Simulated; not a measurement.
Consider the formal loss of a carbene: `C[O][Hf]([Cl])([N](C)C)[N](C)C` → `[CH2]` (triplet) + `C[NH][Hf]([Cl])([O]C)[N](C)C`.

Computed with an electronic-structure code on PBE0-D4/def2-TZVP structures; ΔE is electronic, products minus reactants. CBS: MP2 limit from def2 TZ/QZ plus the TZ coupled-cluster correction, frozen cores. This one scheme is used for every species. DFT in def2-TZVPP. HSE06 is defined as in plane-wave codes. Triplets are unrestricted, without spin–orbit coupling. def2 core potentials past Kr. For Hf outer-core shells are correlated without core-valence functions, which leaves a few kJ/mol of doubt a bond. Each species was taken in one conformer, which may not be the lowest.

| level | ΔE (kJ/mol) | difference from CCSD(T)/CBS |
| --- | --- | --- |
| PBE-D4 | 421.5 | 8.0 |
| BLYP-D4 | 408.6 | -4.9 |
| B97M-V | 414.8 | 1.3 |
| PBE0-D4 | 411.2 | -2.3 |
| r2SCANh-D4 | 389.3 | -24.2 |
| HSE06-D4 | 411.5 | -2.0 |
| CAM-B3LYP-D4 | 410.7 | -2.8 |
| revPBE | 382.2 | -31.3 |
| r2SCAN0 | 382.6 | -30.9 |
| BHLYP | 382.2 | -31.3 |
| LC-ωPBE | 396.1 | -17.4 |
| MP2/def2-SVP | 414.6 | 1.1 |
| HF/def2-TZVPP | 257.7 | -155.8 |
| MP2/def2-TZVPP | 419.9 | 6.4 |
| CCSD/def2-TZVPP | 392.3 | -21.2 |
| CCSD(T)/def2-TZVPP | 406.0 | -7.5 |
| CCSD(T)/CBS | 413.5 | 0 |

Largest T1 diagnostic among the species: 0.014.

Leaving LDA and LC-ωPBE aside and taking each functional with its dispersion term where it has one, the values, not all of them listed here, spread over 38.0 kJ/mol, from r2SCAN0-D4 to ωB97X-V. LDA lies +80.9 kJ/mol from PBE without D4. From BLYP to BHLYP (50 % exact exchange), in def2-TZVPP and without D4, ΔE moves by −5.4 kJ/mol. In def2-TZVPP, CCSD(T) changes the Hartree–Fock value by +148.3 kJ/mol (the triples alone add +13.7 kJ/mol) and MP2 changes it by +162.2 kJ/mol.

CCSD(T)/CBS has its own doubt, a few kJ/mol and more with outer-core shells, so smaller differences from it don't rank the levels.

Wall times of runs on species here (3 to 25 atoms): PBE0-D4/def2-TZVP vibrational analysis, 1.9 s on 2 threads; r2SCANh-D4/def2-TZVPP single point (3 runs), 0.81 to 15 s each on 2 to 4 threads, plus one NVIDIA H100 GPU for 2 of the runs; wB97X-V/def2-TZVPP single point (3 runs), 0.96 to 37 s each on 2 to 4 threads, plus one NVIDIA H100 GPU for 2 of the runs; PBE0-D4/def2-TZVP relaxation (3 runs), 2.4 s to 5.1 min each on 2 to 4 threads, plus one NVIDIA H100 GPU for 2 of the runs. The processor was AMD EPYC 7R13 (where recorded). Some hosts and some GPUs were shared, so the times are rough. The program was a development build.
